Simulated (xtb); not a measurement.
xtb input (GFN2-xTB):

```bash
xtb mol.xyz --gfn 2 --ohess tight --chrg -1 --uhf 0
```
mol.xyz:
```
17

C      2.61373864     0.22326060     0.61875876
C      1.37642511     0.61672120    -0.09973320
C      0.42515230    -0.60973493    -0.33536464
C     -0.78712494    -0.16395889    -1.10166644
C     -2.01920703    -0.12281386    -0.68136586
C     -2.53997040    -0.39898003     0.75612260
H      3.29652485     1.07356166     0.84374843
H      2.42191536    -0.20572865     1.61352713
H      3.22223573    -0.50669152     0.08944070
H      0.81844079     1.43669879     0.49354650
H      1.66007459     1.08446896    -1.05015286
H      0.99591748    -1.32623446    -0.93723968
H     -0.60179172     0.09259661    -2.16124332
H     -2.81150016     0.14158989    -1.31842168
H     -1.73029993    -0.54283821     1.43163200
H     -3.11019232     0.47608958     1.08910648
H     -3.20443494    -1.27096449     0.77459955
```

End of the output:

```
optimized geometry written to: xtbopt.xyz

           -------------------------------------------------
          | TOTAL ENERGY              -18.551057493659 Eh   |
          | TOTAL ENTHALPY            -18.395615635517 Eh   |
          | TOTAL FREE ENERGY         -18.436749844044 Eh   |
          | GRADIENT NORM               0.000260719725 Eh/α |
          | HOMO-LUMO GAP               3.809858244982 eV   |
           -------------------------------------------------

------------------------------------------------------------------------
------------------------------------------------------------------------
 total:
 SCF:
 ANC optimizer:
 analytical hessian:
```
